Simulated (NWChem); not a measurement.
```tsv
	SMILES	formula	geometry optimised at
A	[Zn]1([NH]C=[NH]->1)[F]	CH3FN2Zn	B3LYP/6-31G* (spherical d)
B	[Be]([NH2])[NH2]	BeN2H4	PBE0/def2-SVP
C	OB(O)Br	BH2O2Br	PBE0/def2-SVP
D	C(#C)B(F)C=C	C4H4BF	PBE0/def2-SVP
```

Q: Rank by dipole moment, lowest first, as NWChem gives it at PBE0/3-21G. Flexible species stand in one conformer each, which need not be the lowest.

A: B (0.00 D), D (1.39 D), C (2.65 D), A (4.95 D)
